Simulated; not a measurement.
Consider the formal hydrolysis of the As–C bond: `CC[AsH][SiH3]` + H₂O → `O[AsH][SiH3]` + ethane.

Program: an electronic-structure code. Geometries: PBE0-D4/def2-TZVP. ΔE: electronic, gas phase. CBS: MP2 limit from def2 TZ/QZ plus the TZ coupled-cluster correction, frozen cores. This one scheme is used for every species. DFT in def2-TZVPP. For As outer-core shells are correlated without core-valence functions, which leaves a few kJ/mol of doubt a bond. Scalar relativity is left out up to krypton. One conformer a species, not always the lowest.

| level | ΔE (kJ/mol) |
| --- | --- |
| PBE-D4 | 3.9 |
| revPBE-D4 | 6.6 |
| BLYP-D4 | -5.0 |
| B2PLYP | -2.0 |
| PBE | -2.1 |
| LC-ωPBE | 1.3 |
| HF/def2-SVP | -4.5 |
| MP2/def2-TZVPP | 18.3 |

(1) What does CCSD(T)/CBS give? (An estimate is asked.)

Largest T1 diagnostic among the species: 0.012.

## Answers

(1) The calculation gave: +14.6 kJ/mol. The listed levels differ from it by -10.7, -8.0, -19.6, -16.6, -16.7, -13.3, -19.1, 3.7 kJ/mol.

From BLYP to BHLYP (50 % exact exchange), in def2-TZVPP and without D4, ΔE moves by +9.7 kJ/mol. The D4 term adds +9.6 kJ/mol with B3LYP and +5.4 kJ/mol with PBE0; it sums over pairs of atoms, weighted by their polarisabilities, and B3LYP, whose exchange is more repulsive, gets the larger term. In def2-TZVPP, CCSD(T) changes the Hartree–Fock value by +21.8 kJ/mol (the triples alone add +2.1 kJ/mol) and MP2 changes it by +28.5 kJ/mol.

B3LYP here is the variant with VWN-RPA as its local correlation; programs differ in this.

CCSD(T)/CBS has its own doubt, a few kJ/mol and more with outer-core shells, so smaller differences from it don't rank the levels.

Wall-clock times of runs on species here (3 to 13 atoms): revPBE-D4/def2-TZVPP single point (4 runs), 0.2 to 2.2 s each on 2 to 4 threads; PBE0-D4/def2-TZVPP single point (4 runs), 0.2 to 3.8 s each on 2 to 4 threads; LC-wPBE/def2-TZVPP single point, 3 s on 2 threads; PBE0-D4/def2-TZVP vibrational analysis (4 runs), 0.8 s to 3.4 min each on 2 to 4 threads. They ran on Arm Neoverse V1 or Arm Neoverse V2 (where recorded). Some hosts were shared, so the times are rough. The program was a development build.
